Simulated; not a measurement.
System: platinum atom, Pt (charge 0, triplet).

Quantity: electron affinity (to the doublet state of charge -1; a negative value means that the extra electron is unbound and the number depends on the basis; each state is the SCF solution reached for its spin; for the doublet the Hartree-Fock reference is unstable and T1 is 0.031), in eV. Conventions: valence correlation only, UHF/UKS for unpaired electrons, spin-orbit terms neglected. Frozen are the shells of the preceding noble gas and the d and f shells that filled before the atom's block. Elements after Kr use the def2 effective core potentials (scalar-relativistic). Only the aug- sets hold the full diffuse shells that anions need, so the other rows hang on the basis. 

```json
[
 {"level": "HF/def2-TZVPPD", "program": "unnamed code", "electron affinity (eV)": "0.23"},
 {"level": "RI-HF/def2-QZVPPD", "program": "unnamed code", "electron affinity (eV)": "…"},
 {"level": "PBE/def2-TZVPD", "program": "unnamed code", "electron affinity (eV)": "1.96"},
 {"level": "r2SCAN/def2-TZVPD", "program": "unnamed code", "electron affinity (eV)": "1.89"},
 {"level": "B3LYP/def2-TZVPD", "program": "unnamed code", "electron affinity (eV)": "1.91"},
 {"level": "PBE0/def2-TZVPD", "program": "unnamed code", "electron affinity (eV)": "1.69"},
 {"level": "BHLYP/def2-TZVPD", "program": "unnamed code", "electron affinity (eV)": "…"},
 {"level": "CAM-B3LYP/def2-TZVPD", "program": "unnamed code", "electron affinity (eV)": "1.72"},
 {"level": "wB97M-V/def2-TZVPD", "program": "unnamed code", "electron affinity (eV)": "1.54"},
 {"level": "wB97X-V/def2-TZVPD", "program": "unnamed code", "electron affinity (eV)": "1.52"},
 {"level": "wB97X/def2-TZVPD", "program": "unnamed code", "electron affinity (eV)": "1.75"},
 {"level": "B2PLYP/def2-TZVPD", "program": "unnamed code", "electron affinity (eV)": "…"},
 {"level": "MP2/def2-TZVPPD", "program": "unnamed code", "electron affinity (eV)": "1.71"},
 {"level": "RI-MP2/def2-TZVPPD", "program": "unnamed code", "electron affinity (eV)": "1.71"},
 {"level": "SCS-MP2/def2-TZVPPD", "program": "unnamed code", "electron affinity (eV)": "1.72"},
 {"level": "CCSD/def2-SVPD", "program": "unnamed code", "electron affinity (eV)": "1.55"},
 {"level": "CCSD/def2-TZVPPD", "program": "unnamed code", "electron affinity (eV)": "1.55"},
 {"level": "CCSD/def2-QZVPPD", "program": "unnamed code", "electron affinity (eV)": "1.74"},
 {"level": "CCSD(T)/def2-SVPD", "program": "unnamed code", "electron affinity (eV)": "…"},
 {"level": "CCSD(T)/def2-TZVPPD", "program": "unnamed code", "electron affinity (eV)": "…"}
]
```

**Question.** Complete the blanks.

**Answer.** 
- RI-HF/def2-QZVPPD, electron affinity (eV): 0.35
- BHLYP/def2-TZVPD, electron affinity (eV): 1.48
- B2PLYP/def2-TZVPD, electron affinity (eV): 1.73
- CCSD(T)/def2-SVPD, electron affinity (eV): 1.66
- CCSD(T)/def2-TZVPPD, electron affinity (eV): 1.70

The program is an electronic-structure code.
